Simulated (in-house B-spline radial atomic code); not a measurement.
Orbital energies and mean radii along the 26-electron series, configuration [Ar] 3d8. The effective charge is n√(-2ε), a non-relativistic measure. Computed with a radial B-spline atomic code at the basis-set limit: Dirac-Hartree-Fock, average of the configuration, finite nuclei.

```json
{"ion": "Lu45+", "Z": "71", "energy of 3p3/2 (Eh)": "-155.72", "mean radius of 3p3/2 (bohr)": "0.20767", "energy of 3s1/2 (Eh)": "-173.39", "mean radius of 3s1/2 (bohr)": "0.20562", "energy of 3d5/2 (Eh)": "-141.14", "mean radius of 3d5/2 (bohr)": "0.18485", "effective charge of 3p3/2": "52.942"}
{"ion": "Hf46+", "Z": "72", "energy of 3p3/2 (Eh)": "-161.82", "mean radius of 3p3/2 (bohr)": "0.20405", "energy of 3s1/2 (Eh)": "-180.37", "mean radius of 3s1/2 (bohr)": "0.20178", "energy of 3d5/2 (Eh)": "-146.85", "mean radius of 3d5/2 (bohr)": "0.18158", "effective charge of 3p3/2": "53.97"}
{"ion": "Ta47+", "Z": "73", "energy of 3p3/2 (Eh)": "-168.05", "mean radius of 3p3/2 (bohr)": "0.20055", "energy of 3s1/2 (Eh)": "-187.5", "mean radius of 3s1/2 (bohr)": "0.19805", "energy of 3d5/2 (Eh)": "-152.68", "mean radius of 3d5/2 (bohr)": "0.17842", "effective charge of 3p3/2": "54.999"}
{"ion": "W48+", "Z": "74", "energy of 3p3/2 (Eh)": "-174.4", "mean radius of 3p3/2 (bohr)": "0.19716", "energy of 3s1/2 (Eh)": "-194.8", "mean radius of 3s1/2 (bohr)": "0.19443", "energy of 3d5/2 (Eh)": "-158.62", "mean radius of 3d5/2 (bohr)": "0.17536", "effective charge of 3p3/2": "56.028"}
{"ion": "Re49+", "Z": "75", "energy of 3p3/2 (Eh)": "-180.87", "mean radius of 3p3/2 (bohr)": "0.19387", "energy of 3s1/2 (Eh)": "-202.27", "mean radius of 3s1/2 (bohr)": "0.19091", "energy of 3d5/2 (Eh)": "-164.67", "mean radius of 3d5/2 (bohr)": "0.17241", "effective charge of 3p3/2": "57.058"}
{"ion": "Os50+", "Z": "76", "energy of 3p3/2 (Eh)": "-187.46", "mean radius of 3p3/2 (bohr)": "0.19069", "energy of 3s1/2 (Eh)": "-209.9", "mean radius of 3s1/2 (bohr)": "0.1875", "energy of 3d5/2 (Eh)": "-170.83", "mean radius of 3d5/2 (bohr)": "0.16956", "effective charge of 3p3/2": "58.088"}
{"ion": "Ir51+", "Z": "77", "energy of 3p3/2 (Eh)": "-194.17", "mean radius of 3p3/2 (bohr)": "0.1876", "energy of 3s1/2 (Eh)": "-217.71", "mean radius of 3s1/2 (bohr)": "0.18417", "energy of 3d5/2 (Eh)": "-177.11", "mean radius of 3d5/2 (bohr)": "0.16679", "effective charge of 3p3/2": "59.119"}
{"ion": "Pt52+", "Z": "78", "energy of 3p3/2 (Eh)": "-201.01", "mean radius of 3p3/2 (bohr)": "0.18461", "energy of 3s1/2 (Eh)": "-225.69", "mean radius of 3s1/2 (bohr)": "0.18093", "energy of 3d5/2 (Eh)": "-183.49", "mean radius of 3d5/2 (bohr)": "0.16412", "effective charge of 3p3/2": "60.151"}
{"ion": "Au53+", "Z": "79", "energy of 3p3/2 (Eh)": "-207.96", "mean radius of 3p3/2 (bohr)": "0.1817", "energy of 3s1/2 (Eh)": "-233.85", "mean radius of 3s1/2 (bohr)": "0.17778", "energy of 3d5/2 (Eh)": "-189.99", "mean radius of 3d5/2 (bohr)": "0.16153", "effective charge of 3p3/2": "61.183"}
{"ion": "Hg54+", "Z": "80", "energy of 3p3/2 (Eh)": "-215.04", "mean radius of 3p3/2 (bohr)": "0.17887", "energy of 3s1/2 (Eh)": "-242.19", "mean radius of 3s1/2 (bohr)": "0.17471", "energy of 3d5/2 (Eh)": "-196.6", "mean radius of 3d5/2 (bohr)": "0.15901", "effective charge of 3p3/2": "62.216"}
{"ion": "Tl55+", "Z": "81", "energy of 3p3/2 (Eh)": "-222.25", "mean radius of 3p3/2 (bohr)": "0.17613", "energy of 3s1/2 (Eh)": "-250.71", "mean radius of 3s1/2 (bohr)": "0.17172", "energy of 3d5/2 (Eh)": "-203.33", "mean radius of 3d5/2 (bohr)": "0.15658", "effective charge of 3p3/2": "63.249"}
{"ion": "Pb56+", "Z": "82", "energy of 3p3/2 (Eh)": "-229.58", "mean radius of 3p3/2 (bohr)": "0.17346", "energy of 3s1/2 (Eh)": "-259.41", "mean radius of 3s1/2 (bohr)": "0.1688", "energy of 3d5/2 (Eh)": "-210.16", "mean radius of 3d5/2 (bohr)": "0.15421", "effective charge of 3p3/2": "64.284"}
{"ion": "Bi57+", "Z": "83", "energy of 3p3/2 (Eh)": "-237.03", "mean radius of 3p3/2 (bohr)": "0.17086", "energy of 3s1/2 (Eh)": "-268.31", "mean radius of 3s1/2 (bohr)": "0.16595", "energy of 3d5/2 (Eh)": "-217.11", "mean radius of 3d5/2 (bohr)": "0.15192", "effective charge of 3p3/2": "65.319"}
{"ion": "Po58+", "Z": "84", "energy of 3p3/2 (Eh)": "-244.61", "mean radius of 3p3/2 (bohr)": "0.16834", "energy of 3s1/2 (Eh)": "-277.39", "mean radius of 3s1/2 (bohr)": "0.16317", "energy of 3d5/2 (Eh)": "-224.17", "mean radius of 3d5/2 (bohr)": "0.14969", "effective charge of 3p3/2": "66.355"}
{"ion": "At59+", "Z": "85", "energy of 3p3/2 (Eh)": "-252.31", "mean radius of 3p3/2 (bohr)": "0.16588", "energy of 3s1/2 (Eh)": "-286.68", "mean radius of 3s1/2 (bohr)": "0.16046", "energy of 3d5/2 (Eh)": "-231.34", "mean radius of 3d5/2 (bohr)": "0.14752", "effective charge of 3p3/2": "67.391"}
{"ion": "Rn60+", "Z": "86", "energy of 3p3/2 (Eh)": "-260.14", "mean radius of 3p3/2 (bohr)": "0.16349", "energy of 3s1/2 (Eh)": "-296.15", "mean radius of 3s1/2 (bohr)": "0.15781", "energy of 3d5/2 (Eh)": "-238.63", "mean radius of 3d5/2 (bohr)": "0.14542", "effective charge of 3p3/2": "68.429"}
{"ion": "Fr61+", "Z": "87", "energy of 3p3/2 (Eh)": "-268.09", "mean radius of 3p3/2 (bohr)": "0.16116", "energy of 3s1/2 (Eh)": "-305.84", "mean radius of 3s1/2 (bohr)": "0.15522", "energy of 3d5/2 (Eh)": "-246.03", "mean radius of 3d5/2 (bohr)": "0.14337", "effective charge of 3p3/2": "69.467"}
```

Q: How does the screening of 3p3/2 change?

A: Z less the effective charge goes from 18.06 at Z = 71 to 17.53 at Z = 87; as the effective charge is taken from the energy by the non-relativistic formula, relativistic binding enters this too.

Timing: 17 timed runs behind this took 0.41 to 0.7 s of wall time each (median 0.54 s), on one thread (processor not recorded).
